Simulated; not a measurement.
Program: an electronic-structure code. Geometries: PBE0-D4/def2-TZVP. ΔE: electronic, gas phase. CBS: MP2 limit from def2 TZ/QZ plus the TZ coupled-cluster correction, frozen cores. This one scheme is used for every species. DFT in def2-TZVPP. For Ga, Ge outer-core shells are correlated without core-valence functions, which leaves a few kJ/mol of doubt a bond. Scalar relativity is left out up to krypton.

Reaction (ligand exchange at a Ga–C bond): `[GaH2][CH]1C[CH2][GeH2]1` + `BN` → `B[NH][GaH2]` + `C1[CH2][GeH2][CH2]1`

`[GaH2][CH]1C[CH2][GeH2]1`:

Cartesian coordinates in Å:
```
Ga -0.080 0.186 2.196
C -0.814 -0.215 0.431
C -0.680 0.854 -0.688
C 0.679 0.507 -1.337
Ge 0.522 -1.302 -0.575
H -0.453 -0.718 3.426
H 0.945 1.371 2.362
H -1.796 -0.681 0.523
H -0.744 1.890 -0.340
H -1.480 0.719 -1.422
H 1.506 1.034 -0.856
H 0.748 0.651 -2.413
H -0.083 -2.391 -1.483
H 1.732 -1.906 0.176
```

`BN`:

Cartesian coordinates in Å:
```
B -0.512 -0.200 0.405
N 0.527 0.206 -0.416
H -1.595 -0.378 -0.075
H -0.301 -0.362 1.572
H 1.460 0.374 -0.081
H 0.421 0.361 -1.404
```

`B[NH][GaH2]`:

Cartesian coordinates in Å:
```
B -0.649 0.505 1.154
N 0.454 0.228 0.338
Ga 0.377 -0.617 -1.311
H -0.501 1.057 2.210
H -1.743 0.181 0.780
H 1.361 0.512 0.680
H -1.038 -1.040 -1.803
H 1.740 -0.825 -2.048
```

`C1[CH2][GeH2][CH2]1`:

Cartesian coordinates in Å:
```
C 0.481 -0.193 -0.969
C 0.393 1.145 -0.197
Ge -0.335 0.127 1.333
C -0.549 -1.073 -0.223
H 1.481 -0.619 -0.842
H 0.306 -0.106 -2.046
H 1.321 1.707 -0.101
H -0.376 1.802 -0.608
H 0.720 -0.334 2.358
H -1.578 0.646 2.082
H -0.311 -2.133 -0.146
H -1.553 -0.968 -0.640
```

CCSD(T)/CBS gives -0.40 eV.

(1) Another level gave -0.45 eV. Which?
A. HF/def2-TZVPP
B. ωB97X-V/def2-TZVPP
C. PBE/def2-TZVPP
D. PBE-D4/def2-TZVPP

Largest T1 diagnostic among the species: 0.013.

Results:

(1) B. ωB97X-V -0.45, PBE -0.40, HF/def2-TZVPP -0.62, PBE-D4 -0.35 eV.

The D4 term adds +0.07 eV with B3LYP and +0.04 eV with PBE0; it sums over pairs of atoms, weighted by their polarisabilities, and B3LYP, whose exchange is more repulsive, gets the larger term. In def2-TZVPP, CCSD(T) changes the Hartree–Fock value by +0.17 eV (the triples alone add +0.03 eV) and MP2 changes it by +0.19 eV.

B3LYP here is the variant with VWN-RPA as its local correlation; programs differ in this.

CCSD(T)/CBS has its own doubt, a few kJ/mol and more with outer-core shells, so smaller differences from it don't rank the levels.

Wall times of runs on species here (6 to 14 atoms): PBE-D4/def2-TZVPP single point (4 runs), 0.7 to 3.1 s each on 2 to 4 threads, plus one NVIDIA H100 GPU for one of the runs; wB97X-V/def2-TZVPP single point (4 runs), 1.8 to 8.5 s each on 2 to 4 threads, plus one NVIDIA H100 GPU for one of the runs; PBE0-D4/def2-TZVP relaxation (4 runs), 3.3 to 29 s each on 2 to 4 threads, plus one NVIDIA H100 GPU for one of the runs; PBE0-D4/def2-TZVP vibrational analysis (3 runs), 9 to 84 s each on 2 threads, plus one NVIDIA H100 GPU for one of the runs. They ran on AMD EPYC 7R13 or Arm Neoverse V1 (where recorded). Some hosts and some GPUs were shared, and the program was a development build.
